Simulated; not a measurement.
The numbers below are computed, except where a source is named.
Pu, configuration [Rn] 5f6 7s2. Level of theory: Dirac Kohn-Sham, LDA (Slater exchange, Perdew-Zunger correlation), spin-unpolarised, spherical densities, point nucleus; open shells fill j = l - 1/2 first (a radial shooting solver on a logarithmic mesh with Libxc functionals).

Radial electron density D(r) = 4 pi r^2 rho(r):

r (bohr)   D(r) (e/bohr)
0.000631           14.38
0.0008759          22.11
0.001226           33.73
0.001702           49.66
0.002362           70.60
0.003305           96.29
0.004588           122.0
0.006421           141.9
0.008913           147.5
0.01247            138.1
0.01731            128.9
0.02404            142.3
0.03363            174.6
0.04669            178.7
0.06534            150.6
0.0907             162.3
0.1269             173.4
0.1762             120.2
0.2446             122.8
0.3422             111.7
0.4751             54.16
0.6648             40.89
0.9229             26.62
1.291              14.25
1.793              7.482
2.489              2.713
3.483              1.023
4.835             0.4449
6.765             0.1005
9.391           0.008363
13.14          0.0001701

D(r) has 4 maxima, at r = 0.00843, 0.0408, 0.114, 0.280 bohr, and minima at 0.0175, 0.0719, 0.202 bohr, inside which lie 2.08, 10.88, 30.20 electrons.

The calculation behind this needed 0.3 s of wall time on one thread (processor not recorded).
